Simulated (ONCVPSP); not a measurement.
# Before and after: ONCV potential for Md

```json
{
  "Element": "Md (Z = 101)",
  "Generator": "ONCVPSP 4.0.1",
  "Type": "optimised norm-conserving Vanderbilt (ONCV)",
  "Functional": "PBEsol",
  "Relativity": "scalar-relativistic",
  "Frozen core": "[Xe] 4f14 5d10",
  "Valence charge": "23",
  "Reference configuration": "5f13 6s2 6p6 7s1.5 7p0.5",
  "Partial waves": "6s+7s: rc 1.95 bohr, ncon 4, nbas 7, qcut 6 1/bohr, 2 projectors; 6p+7p: rc 3.05 bohr, ncon 4, nbas 9, qcut 4.9 1/bohr, 2 projectors; d scattering state at 0.21 Ha: rc 3.00 bohr, ncon 4, nbas 8, qcut 3.5 1/bohr, 2 projectors, debl 2.8 Ha; 5f: rc 1.50 bohr, ncon 4, nbas 8, qcut 12.8 1/bohr, local",
  "Local potential": "the f channel",
  "Core correction": "Teter function, fcfact 3.25, rcfact 1.45"
}
```

In the d channel the program set the typed energies aside and used 0.050, 2.850 Ha.

Change: s: qcut 4.6; p: qcut 3.8; d: qcut 2.7; f: qcut 9.8.

Cutoffs: the cutoffs (Ha) at which the residual kinetic energy of the hardest occupied pseudo-wave falls to 1 and 0.1 mHa per electron; they do not see the model core or the augmentation charge, which bear on the density cutoff. Errors are all-electron minus pseudo energies relative to the spin-unpolarised reference configuration.

Problem. How do hardness, ghosts and transferability respond?

Solution. The potential gets neither clearly harder nor softer (60 Ha and 67 Ha → 46 Ha and 105 Ha); the bound ghosts move from d, p, s to p, s; of the 3 tests that both files solve, the error grows in 1 and shrinks in 0 by more than 15 % and 0.3 meV (median size 3.7 → 3.8 meV).

| quantity | base | changed |
| --- | --- | --- |
| cutoff, loose | 60 Ha | 46 Ha |
| cutoff, tight | 67 Ha | 105 Ha |
| loose cutoff by channel | s 14 Ha, p 7.0 Ha, f 60 Ha | s 11 Ha, p 5.8 Ha, f 46 Ha |
| bound ghosts | s, p, d | s, p |
| GHOST(+) flags under 300 eV | none | d at 68.6 eV |
| tests with a reliable result | 3 of 4 | 3 of 4 |
| error for 5f13 6s2 6p6 7s2 7p0, meV [ΔE -1.71 eV] | +1.4 | +1.3 |
| error for 5f13 6s2 6p6 7s1 7p0, meV [ΔE 5.12 eV] | -3.7 | -3.8 |
| error for 5f13 6s2 6p6 7s0 7p0, meV [ΔE 17.81 eV] | -13 | -18 |
| s: phases at 1.98 bohr within 0.05 rad from the reference energy up to (Ha; the scan ends near 5) | to the end of the scan | to the end of the scan |
| p: phases at 3.10 bohr within 0.05 rad from the reference energy up to (Ha; the scan ends near 5) | 2.7 | 2.9 |
| d: phases at 3.04 bohr within 0.05 rad from the reference energy up to (Ha; the scan ends near 5) | 1.3 | 1.2 |
| f: phases at 1.52 bohr within 0.05 rad from the reference energy up to (Ha; the scan ends near 5) | 1.8 | 1.2 |
| rms error of d²Exc/dni dnj with the model core, mHa | 1.21 | 1.35 |

 A true bound ghost makes a file unfit for plane-wave use even where its test errors are small: the radial tests pick states by their node count and pass the ghost by.

Timing: of two timed runs behind this, the shorter took 6.3 s of wall time and the longer 6.6 s, on one thread (processor not recorded).
